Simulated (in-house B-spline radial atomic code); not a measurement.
Radial electron density of At VII (At6+), [Xe] 4f14 5d10 6s1. Method: scalar-relativistic (X2C) Hartree-Fock, spin-polarised, averaged over the determinants with the given up and down occupations, Fermi nucleus of rms radius 5.53912 fm. Calculated with a B-spline radial code for spherical atoms.

One-electron X2C: radii and densities carry no picture-change correction, so inner-shell <1/r> comes out high (for 1s by about 2 % at Z = 33, 5 % at 54, 10 % at 75, 30 % at 118) and <r> low.

Columns: r (bohr), 4πr²n(r) (electrons per bohr), bar.

```
0.000235    4.004 #
0.000292    5.338 #
0.000363    7.079 ##
 0.00045    9.309 ###
0.000559    12.21 ###
0.000695    15.96 ####
0.000862    20.67 ######
 0.00107    26.63 #######
 0.00133    34.06 #########
 0.00165    43.04 ############
 0.00205     53.8 ###############
 0.00255    66.26 ##################
 0.00316    79.76 ######################
 0.00392    93.85 ##########################
 0.00487    107.3 #############################
 0.00605    118.4 ################################
 0.00751    125.1 ##################################
 0.00933      126 ##################################
  0.0116    120.9 #################################
  0.0144    112.4 ###############################
  0.0179    105.7 #############################
  0.0222    107.5 #############################
  0.0275    121.4 #################################
  0.0342    143.8 #######################################
  0.0425    161.1 ############################################
  0.0527    159.6 ############################################
  0.0655      141 #######################################
  0.0813      127 ###################################
   0.101    136.3 #####################################
   0.125      153 ##########################################
   0.156    141.7 #######################################
   0.193    105.6 #############################
    0.24    88.51 ########################
   0.298    101.8 ############################
    0.37    101.8 ############################
   0.459    71.23 ###################
    0.57    41.19 ###########
   0.708    30.74 ########
   0.879    26.92 #######
    1.09    18.94 #####
    1.36    9.672 ###
    1.68    3.954 #
    2.09     1.24 
     2.6   0.2843 
    3.22  0.04186 
       4    0.003 
    4.97 8.475e-05 
    6.17 7.564e-07
```

On this grid the curve has 4 maxima, near 0.00933, 0.0425, 0.125, 0.37 bohr.

The 5d up radial function P(r) = rR(r), positive near the nucleus:

```csv
r (bohr),P
0.00487,0.001099
0.00751,0.003359
0.0116,0.01008
0.0179,0.02876
0.0275,0.07497
0.0425,0.173
0.0655,0.3179
0.101,0.3896
0.156,0.1328
0.24,-0.4132
0.37,-0.4841
0.57,0.3589
0.879,1.08
1.36,0.8192
2.09,0.2541
3.22,0.02443
```

The calculation behind this took 0.53 s (wall time) on one thread (processor not recorded).
